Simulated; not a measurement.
Ionisation ladder of zirconium, from Zr I to Zr XXII. Each ion is in the ground configuration listed by NIST, and IE = E(next ion) - E(this ion). Calculated with a radial shooting solver on a logarithmic mesh with Libxc functionals: scalar-relativistic Kohn-Sham, PBEsol, spin-polarised, spherical densities, finite nucleus; open shells are filled with parallel spins first (spin-orbit coupling, left out, can overturn this in heavy ions); Fermi nuclear charge, rms radius 4.2694 fm.

species       configuration  IE, Delta-SCF (eV)  -e(HOMO) (eV)     HOMO  <r> HOMO (bohr)  IE, NIST (eV)       kind  error (eV)
Zr I           [Kr] 4d2 5s2               6.403          4.060  5s down             3.82          6.634       exp.      -0.232
Zr II          [Kr] 4d2 5s1              13.483         10.595    5s up             3.34         13.130       exp.      +0.353
Zr III             [Kr] 4d2              23.139         17.922    4d up             1.99         23.170  semi-emp.      -0.031
Zr IV              [Kr] 4d1              34.397         28.577    4d up             1.83         34.418       exp.      -0.022
Zr V                   [Kr]              80.630         72.783       4p             1.31          80.35  semi-emp.      +0.282
Zr VI     [Ar] 3d10 4s2 4p5              96.640         88.594  4p down             1.28          96.38  semi-emp.      +0.260
Zr VII    [Ar] 3d10 4s2 4p4              112.88         104.77  4p down             1.25            112     theory        +0.9
Zr VIII   [Ar] 3d10 4s2 4p3              134.94         126.06    4p up             1.21          133.7  semi-emp.        +1.2
Zr IX     [Ar] 3d10 4s2 4p2              152.94         143.93    4p up             1.19            153     theory        -0.1
Zr X      [Ar] 3d10 4s2 4p1              171.00         162.02    4p up             1.16         172.02  semi-emp.        -1.0
Zr XI         [Ar] 3d10 4s2              215.81         206.48       4s             1.07          214.9  semi-emp.        +0.9
Zr XII        [Ar] 3d10 4s1              237.91         228.37    4s up             1.06         236.25       exp.        +1.7
Zr XIII           [Ar] 3d10              427.35         404.49       3d            0.440            426     theory        +1.4
Zr XIV             [Ar] 3d9              474.28         450.66  3d down            0.431            470     theory        +4.3
Zr XV              [Ar] 3d8              522.66         498.34  3d down            0.422            520     theory        +2.7
Zr XVI             [Ar] 3d7              572.43         547.44  3d down            0.414            573     theory        -0.6
Zr XVII            [Ar] 3d6              623.44         597.86  3d down            0.406            622     theory        +1.4
Zr XVIII           [Ar] 3d5              691.40         664.21    3d up            0.395            690     theory        +1.4
Zr XIX             [Ar] 3d4              746.96         719.09    3d up            0.388            745     theory        +2.0
Zr XX              [Ar] 3d3              803.85         775.34    3d up            0.381            803     theory        +0.9
Zr XXI             [Ar] 3d2              861.99         832.88    3d up            0.375            863     theory        -1.0
Zr XXII            [Ar] 3d1              921.23         891.60    3d up            0.369            922     theory        -0.8

Reference values: NIST Atomic Spectra Database (exp. = measured, semi-emp. = semi-empirical, theory = theoretical value adopted there). Errors are taken from the NIST values before rounding. The ionisation energy per charge of the ion left behind rises most, in proportion, at Zr V ([Kr]), from 8.599 to 16.126 eV. Against the entries that are not theoretical the mean signed error is +0.1 % and the largest -3.5 %. Open shells are spherical and high-spin; term and fine-structure splittings are not resolved.

Timing: 23 timed runs behind this needed 0.09 to 2.9 s of wall time each (median 0.13 s), on one thread (processor not recorded).
